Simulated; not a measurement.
The oxygen ion O1.75+, 6.25 electrons, occupied as [He] 2s2 2p(up 1.5, down 0.75) (fractional occupations, a model configuration).

All-electron calculation, scalar-relativistic Kohn-Sham, r2SCAN, spin-polarised, spherical densities, finite nucleus; meta-GGA in the generalised Kohn-Sham scheme; Fermi nuclear charge, rms radius 2.6991 fm. Program: a radial shooting solver on a logarithmic mesh with Libxc functionals.

Energy parts (hartree):
part                      energy
total                  -73.55224
kinetic                 73.49609
electron-nucleus      -167.61517
Hartree                 28.01325
exchange-correlation    -7.44641

Orbitals (lengths in bohr, moments of r in powers of bohr; <r^-3> diverges for s and p1/2; r(max) is where P^2 peaks):
orbital,occ.,eigenvalue (hartree),<r^-3>,r(max)
1s up,1,-20.48255,-,0.1292
1s down,1,-20.45235,-,0.1291
2s up,1,-2.04761,-,0.8347
2s down,1,-1.96988,-,0.8412
2p up,1.5,-1.44658,6.931,0.7548
2p down,0.75,-1.36249,6.702,0.7669

The highest occupied level is 2p down at -37.075 eV. The density falls to 0.001 e/bohr^3 at r = 2.63 bohr.

The run behind this took 0.21 s (wall time) on one thread (processor not recorded).
